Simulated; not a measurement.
`N[Si]1(F)C=CO1` + H₂ → `F[SiH]1C=CO1` + NH₃  (hydrogenolysis of the Si–N bond)

Gas-phase electronic energies from the program, PBE0-D4/def2-TZVP geometries. CBS: MP2 limit from def2 TZ/QZ plus the TZ coupled-cluster correction, frozen cores. This one scheme is used for every species. DFT in def2-TZVPP. One conformer a species, not always the lowest.

`N[Si]1(F)C=CO1`:

Z-matrix (Å, degrees):
```
Si
F 1 1.587
C 1 1.820 2 121.1
O 1 1.713 2 108.6 3 88.1
N 1 1.680 2 105.1 3 -143.5
C 1 2.130 2 123.3 3 46.1
H 3 1.076 1 147.8 2 -75.6
H 5 1.005 1 122.5 2 174.8
H 5 1.006 1 122.2 2 -22.9
H 6 1.087 1 169.5 2 84.1
```

H₂:

Z-matrix (Å, degrees):
```
H
H 1 0.746
```

`F[SiH]1C=CO1`:

Cartesian coordinates in Å:
```
F 1.873 0.646 -1.274
Si 0.365 0.363 -0.878
C -0.070 -0.985 0.262
C -0.443 0.035 1.053
O -0.130 1.256 0.480
H -0.446 0.654 -2.076
H -0.200 -2.042 0.419
H -0.948 0.073 2.014
```

NH₃:

Cartesian coordinates in Å:
```
N -0.235 -0.151 -0.035
H -0.293 0.747 -0.499
H -0.049 0.031 0.943
H 0.577 -0.626 -0.409
```

```csv
level,ΔE (kJ/mol)
ωB97M-V,61.4
PBE,51.1
HF/def2-TZVPP,49.4
HF/def2-QZVPP,49.4
MP2/def2-QZVPP,64.0
HF/CBS(def2),49.4
MP2/CBS(def2),64.5
CCSD/CBS(def2),56.7
```

(1) What does CCSD(T)/CBS give? (Estimate.)

Largest T1 diagnostic among the species: 0.014.

## Answers

(1) The calculation gave: +59.0 kJ/mol. The listed levels differ from it by 2.4, -7.9, -9.6, -9.6, 5.0, -9.6, 5.5, -2.3 kJ/mol.

In def2-TZVPP, CCSD(T) changes the Hartree–Fock value by +8.3 kJ/mol (the triples alone add +2.3 kJ/mol) and MP2 changes it by +13.8 kJ/mol. The D4 term adds +8.4 kJ/mol with B3LYP and +4.6 kJ/mol with PBE0; it sums over pairs of atoms, weighted by their polarisabilities, and B3LYP, whose exchange is more repulsive, gets the larger term.

B3LYP here is the variant with VWN-RPA as its local correlation; programs differ in this.

CCSD(T)/CBS has its own doubt, a few kJ/mol and more with outer-core shells, so smaller differences from it don't rank the levels.

Wall times of runs on species here (2 to 10 atoms): B97M-V/def2-TZVPP single point (3 runs), 0.15 to 11 s each on 2 threads; CCSD(T)/def2-QZVPP single point (2 runs), 0.15 to 10 s each on 2 threads; PBE0-D4/def2-TZVP relaxation (4 runs), 0.15 to 53 s each on 2 to 4 threads; CCSD(T)/def2-TZVPP single point (4 runs), 0.1 s to 2.9 min each on 2 to 4 threads. They ran on various AMD EPYC and Arm Neoverse processors (where recorded). Some hosts were shared with other jobs. The program was a development build.
